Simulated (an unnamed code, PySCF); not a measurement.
Pulling on the Si1–H3 bond in BrH3Si (SMILES [SiH3]Br) (multiplicity 1 held, fragments rigid). Energies count from the point at 1.476 Å.
Geometry at that point (charge 0, multiplicity 1):
```xyz
5

Si    -1.47703     0.04481     0.01785
Br     0.75716    -0.02297    -0.00915
H     -1.90317     1.42265    -0.29385
H     -1.93688    -0.34876     1.36352
H     -1.98207    -0.89727    -0.99932
```

```
level                                   energy at R = 4.722 Å (eV)  cost
--------------------------------------  --------------------------  ----
R-HF/3-21G                                                   7.660     -
U-HF/LANL2DZ                                                 3.089     -
R-HF/def2-TZVPP                                              7.515     -
U-HF/def2-TZVPP                                              3.294     -
R-PBE/def2-TZVPP                                             5.067    ×1
U-PBE/def2-TZVPP                                             3.861     -
R-r2SCAN/def2-TZVPP                                          5.478    ×2
R-B3LYP/LANL2DZ                                              5.697     -
R-B3LYP/def2-TZVPP                                           5.594  ×0.9
U-B3LYP/def2-TZVPP                                           4.045     -
R-wB97X-V/def2-TZVPP                                         6.876    ×2
R-MP2/def2-TZVPP                                             5.464     -
U-MP2/def2-TZVPP                                             4.010     -
R-SCS-MP2/def2-TZVPP                                         5.144     -
U-SCS-MP2/def2-TZVPP                                         4.143     -
R-CCSD/def2-TZVPP                                            4.599     -
U-CCSD/def2-TZVPP                                            4.103     -
U-CCSD(T)/def2-TZVPP                                         4.103     -
CASSCF(2,2)/def2-TZVPP                                       3.702     -
FIC-MRCISD+Q on CASSCF(2,2)/def2-TZVPP                       4.109     -
```

The rows run from 3.089 (U-HF/LANL2DZ) to 7.660 eV (R-HF/3-21G). In def2-TZVPP the value moves U-HF 3.294, U-MP2 4.010, U-CCSD 4.103, U-CCSD(T) 4.103, a shift of 0.810 from U-HF to U-CCSD(T). The 4 R-functionals in def2-TZVPP without D3 or D4 span 1.809, from R-PBE to R-wB97X-V. R-CCSD ends too high at this length (4.599 eV, against 4.103 for U-CCSD and 4.109 for FIC-MRCISD+Q), which is a failure of coupled cluster on a closed-shell reference for a broken bond and not the bond's true energy.

R- and RO- levels are restricted; in cc, def2 and unpolarised 6-31G sets they are followed outwards from rest. U- levels take the lowest unrestricted solution at each point, which mixes spins at long bonds. Active spaces are followed from a long bond inwards. Levels need not reach the same state.

Cores are frozen in the correlated methods. Filled d and f shells under p-block atoms count as core. Rows in 3-21G, LANL2DZ carry no dispersion term and start afresh at each structure; the Pople sets are all-electron and without relativity. LANL2DZ brings its own core potentials from Na on.

Doubts at one or more of the structures used: a restricted determinant that unrestricted orbitals would lower (R-HF/3-21G, R-HF/def2-TZVPP, R-PBE/def2-TZVPP, R-r2SCAN/def2-TZVPP, R-B3LYP/def2-TZVPP, R-wB97X-V/def2-TZVPP, R-MP2/def2-TZVPP, R-SCS-MP2/def2-TZVPP, R-CCSD/def2-TZVPP); a spin-contaminated determinant (U-HF/LANL2DZ, U-HF/def2-TZVPP, U-PBE/def2-TZVPP, U-B3LYP/def2-TZVPP, U-MP2/def2-TZVPP, U-SCS-MP2/def2-TZVPP, U-CCSD/def2-TZVPP, U-CCSD(T)/def2-TZVPP); other coupled-cluster roots lie near (R-CCSD/def2-TZVPP); T1 above 0.05 (R-CCSD/def2-TZVPP).

The values were computed with the unnamed code (Gaussian orbitals); PySCF for 3-21G rows, LANL2DZ rows.

Costs are rough ratios of core time to R-PBE/def2-TZVPP (about 3 s over the structures, on one shared machine); a dash marks a level with no comparable run of its own.

The unnamed code is an electronic-structure program.
